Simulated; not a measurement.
**Relative stability**

The two ends of one reaction step of C$_{2}$H$_{7}$AlCl$_{2}$, singlet (PBE0-D4/def2-TZVP).

A:

```xyz
12
angstrom
Al 0.9958 0.4773 0.7816
Cl 0.1421 1.7147 2.2449
C 1.0409 0.9923 -1.0769
Cl 2.1063 -1.1527 1.4970
H -1.5436 -0.1129 0.7163
C -1.4866 -1.0619 0.1754
H 1.1282 0.1216 -1.7304
H 1.9089 1.6325 -1.2632
H 0.1492 1.5575 -1.3566
H -1.6183 -0.8857 -0.8905
H -2.2835 -1.7019 0.5529
H -0.5395 -1.5810 0.3494
```

B:

Al1  (0.272, -0.212, 0.161)
Cl2  (-0.892, 1.622, 1.707)
C3  (1.134, 0.953, -1.134)
Cl4  (1.477, -0.732, 1.881)
H5  (-0.026, 1.065, 2.496)
C6  (-1.249, -1.376, -0.168)
H7  (1.782, 0.372, -1.799)
H8  (1.760, 1.707, -0.651)
H9  (0.404, 1.469, -1.765)
H10  (-2.006, -0.889, -0.790)
H11  (-1.726, -1.698, 0.761)
H12  (-0.930, -2.280, -0.698)
(Å)

Computed with an electronic-structure code (basis: def2-TZVPP); correlated methods freeze the cores. B3LYP uses VWN-RPA correlation.

**Question.** Which structure is lower at CCSD(T), and by how much? (To be estimated.)

**Answer.** By the calculation: A, by 1.544 eV (electronic energy, against the other). By their contacts, A is a complex of CH₃AlCl₂ ([CH3][Al]([Cl])[Cl]) + CH₄ and B is C₂H₇AlCl₂ ([CH3][Al]([CH3])([Cl])[ClH]).

All methods give the same order:

```
      method  E(B) − E(A) (eV)
       SPW92             1.322
      PBE-D4             1.449
     BLYP-D4             1.520
   r2SCAN-D4             1.562
      B97M-V             1.612
     PBE0-D4             1.509
    B3LYP-D4             1.565
  r2SCAN0-D4             1.586
    BHLYP-D4             1.639
CAM-B3LYP-D4             1.561
     wB97X-V             1.552
     wB97M-V             1.529
      B2PLYP             1.587
    PBE-QIDH             1.558
  RPA on PBE             1.501
          HF             1.817
         MP2             1.562
        CCSD             1.575
     CCSD(T)             1.544
```

The T1 diagnostic stays at or below 0.009.

Labels in which every atom is bracketed show which atoms are joined, not bond orders.

For scale, one of the runs: CCSD(T)/def2-TZVPP, 286 basis functions, launched by `dft run in.yaml --threads 8 --pin off --events-out ev --progress --plain --max-ram 19148MiB`. The run took 71 s on 8 CPU threads of an Intel Xeon Platinum 8488C (shared host), with 8.1 GiB of host memory at its peak.
